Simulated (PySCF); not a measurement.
# How methods differ on the ionisation energy of Db⁹⁶⁺

Db⁹⁶⁺ [He] 2s2 2p5 [2p1/2^2 2p3/2^3, M_J = 3/2] → Db⁹⁷⁺ [He] 2s2 2p4 [2p1/2^2 2p3/2^2, M_J = 2], as a difference of total energies. All numbers are calculated (PySCF 2.14, the two-component X2C-1e Hamiltonian, in an uncontracted even-tempered set (16 s from 110 bohr⁻², ratio 2.4; 14 p from 140 bohr⁻², ratio 2.4; 5 d from 460 bohr⁻², ratio 2.6; 4 f from 690 bohr⁻², ratio 2.6)). Correlated levels: nothing frozen; the 26 highest virtual spinors dropped. "Screened" scales the spin-orbit matrix elements by Boettger's factors to mimic the two-electron term; Breit and QED terms are absent.

| method | ionisation energy (eV) |
| --- | --- |
| GHF (spin-free) | 36172.9 |
| GMP2 (spin-free) | 36175.0 |
| GHF (screened spin-orbit) | 34323.4 |
| GMP2 (screened spin-orbit) | 34325.3 |

For this ion Breit and QED terms and the two-electron picture change, all absent here, outweigh the correlation shift from GHF to GMP2.

The spin-free rows relax to the high-spin LS determinant and lack the spin-orbit shift.

The labels give the starting determinants; with spin-orbit coupling the two ends relaxed to ⟨J²⟩ = 3.75, ⟨L²⟩ = 2.14, ⟨S²⟩ = 0.89 and ⟨J²⟩ = 6.00, ⟨L²⟩ = 3.41, ⟨S²⟩ = 1.43.

For comparison: 34300 ± 400 eV (theoretical estimate listed by NIST; NIST Atomic Spectra Database, ionization energies).
